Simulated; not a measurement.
Reactions of CH$_{7}$FOSi$_{2}$, SMILES `C[SiH](F)[SiH2]O`.

Gas-phase electronic energies from the program, PBE0-D4/def2-TZVP geometries. CBS: MP2 limit from def2 TZ/QZ plus the TZ coupled-cluster correction, frozen cores. This one scheme is used for every species. DFT in def2-TZVPP. Open shells (•) are unrestricted, without spin–orbit coupling. One conformer a species, not always the lowest.

| reaction | MP2/CBS(def2) (kcal/mol) | ωB97X-V (kcal/mol) | r2SCAN-D4 (kcal/mol) | ωB97M-V (kcal/mol) |
| --- | --- | --- | --- | --- |
| `C[SiH](F)[SiH2]O` + `O[SiH](F)F` → `O[SiH2]O[SiH](F)F` + `C[SiH2]F` | -37.0 | -34.0 | -33.5 | -35.5 |
| `C[SiH](F)[SiH2]O` + H₂S → `O[SiH2][SiH](F)S` + CH₄ | -17.7 | -16.1 | -17.5 | -16.3 |
| `C[SiH](F)[SiH2]O` + HCl → `C[SiH](Cl)[SiH2]O` + H–F | 4.0 | 6.9 | 6.5 | 6.4 |
| `C[SiH](F)[SiH2]O` → `O[SiH2]F` + `C[SiH]` | 50.1 | 50.8 | 52.7 | 45.8 |
| `C[SiH](F)[SiH2]O` → `C[SiH]F`• + `O[SiH2]`• | 79.9 | 80.7 | 73.2 | 80.3 |
| `C[SiH](F)[SiH2]O` → `C[SiH](O)F` + `[SiH2]` | 48.3 | 48.1 | 50.4 | 42.9 |
| `C[SiH](F)[SiH2]O` → `C[Si]F` + silanol | 45.1 | 45.4 | 47.5 | 40.1 |
| `C[SiH](F)[SiH2]O` + `C[SiH](O)O` → `C[SiH](O)O[SiH2]O` + `C[SiH2]F` | -37.7 | -35.1 | -34.7 | -36.7 |
| `C[SiH](F)[SiH2]O` → `C[SiH2]F` + `O[SiH]` | 41.9 | 42.2 | 44.1 | 37.1 |
| `C[SiH](F)[SiH2]O` + H₂ → `C[SiH2][SiH2]O` + H–F | 27.0 | 26.7 | 27.7 | 26.9 |

Question: Give the CCSD(T)/CBS values in the same order. (Estimate.)

Answer: Computed: -35.4, -16.5, 5.6, 47.3, 80.3, 44.8, 42.7, -36.1, 39.5, 25.9 kcal/mol.

Largest T1 diagnostic: 0.016, for `O[SiH]`.

Wall-clock times of runs on species here (2 to 14 atoms): PBE0-D4/def2-TZVPP single point (23 runs), 0.05 to 9.1 s each on 2 to 4 threads, plus one NVIDIA H100 GPU for one of the runs; PBE0-D4/def2-TZVP vibrational analysis (19 runs), 0.15 s to 11 min each on 2 to 4 threads. They ran on various AMD EPYC, Arm Neoverse and Intel Xeon processors (where recorded). Some hosts and some GPUs were shared, so the times are rough. The program was a development build.
